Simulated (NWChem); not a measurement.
System: AlH$_{4}$OF; SMILES of its parts O.[F][AlH2]

```xyz
7

Al     0.6919    -0.2164     0.0369
H      1.4507    -0.3227     1.4251
H      1.4313     0.0449    -1.3524
F     -0.7703    -1.0812    -0.0669
O     -0.4366     1.4502     0.1347
H     -1.3158     1.0369     0.0806
H     -0.3616     2.0484    -0.6210
```
Atoms are numbered in this order, from 1.

Level: PBE0/def2-SVP (NWChem), optimised geometry, unscaled harmonic frequencies. 

Question: List the harmonic frequencies with IR intensities, and the thermochemistry.

Answer: 
```json
[
 {"frequency (cm⁻¹)": "174", "IR intensity (km/mol)": "25.6"},
 {"frequency (cm⁻¹)": "245", "IR intensity (km/mol)": "73.6"},
 {"frequency (cm⁻¹)": "391", "IR intensity (km/mol)": "23.9"},
 {"frequency (cm⁻¹)": "411", "IR intensity (km/mol)": "72.6"},
 {"frequency (cm⁻¹)": "511", "IR intensity (km/mol)": "100.1"},
 {"frequency (cm⁻¹)": "606", "IR intensity (km/mol)": "210.7"},
 {"frequency (cm⁻¹)": "651", "IR intensity (km/mol)": "191.5"},
 {"frequency (cm⁻¹)": "734", "IR intensity (km/mol)": "145.2"},
 {"frequency (cm⁻¹)": "768", "IR intensity (km/mol)": "152.2"},
 {"frequency (cm⁻¹)": "842", "IR intensity (km/mol)": "310.9"},
 {"frequency (cm⁻¹)": "1603", "IR intensity (km/mol)": "94.7"},
 {"frequency (cm⁻¹)": "1914", "IR intensity (km/mol)": "237.5"},
 {"frequency (cm⁻¹)": "1953", "IR intensity (km/mol)": "190.3"},
 {"frequency (cm⁻¹)": "3762", "IR intensity (km/mol)": "111.2"},
 {"frequency (cm⁻¹)": "3895", "IR intensity (km/mol)": "173.9"}
]
```

The zero-point energy is 26.4 kcal/mol and the thermal correction to the enthalpy at 298.15 K (with zero-point energy) is 30.3 kcal/mol. The heat capacity Cv is 17.8 cal/(mol K), the entropy at 298.15 K and 1 atm (symmetry number 1) is 70.6 cal/(mol K) and the dipole moment is 4.22 D.

Rigid rotor and harmonic oscillator.
